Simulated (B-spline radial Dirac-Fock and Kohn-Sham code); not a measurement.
## Lr⁵⁵⁺: scattering cross sections and density moments

System: lawrencium as Lr⁵⁵⁺, [Kr] 4d10 4f2.

The computed values come from an atomic code on a B-spline grid: Dirac-Fock densities.

- Sum of ⟨r⟩: 7.946 bohr
- Sum of ⟨r²⟩: 1.975 bohr²
- Sum of ⟨1/r⟩: 872.59 per bohr
- Langevin diamagnetic susceptibility: -1.56 × 10⁻⁶ cm³/mol
- Lamb shielding (α²/3)Σ⟨1/r⟩: 15490 ppm

Coherent scattering is the Thomson cross section weighted by f₀², without anomalous dispersion; incoherent scattering is Klein-Nishina weighted by S. The Lamb formula is the non-relativistic shielding expression. Electron correlation is left out. A dash stands where the photon energy is too low for the impulse approximation behind that column.

```tsv
hν (keV)	coherent (b)	incoherent (b)	incoherent per electron (b)
2	1521	–	–
8.0478	1357	–	–
20	845.5	5.551	0.116
30	559.3	8.507	0.177
50	302.5	12.41	0.259
100	108.4	15.83	0.330
500	6.769	12.97	0.270
1000	1.841	9.849	0.205
```

Incoherent scattering overtakes coherent scattering between 100 and 500 keV.
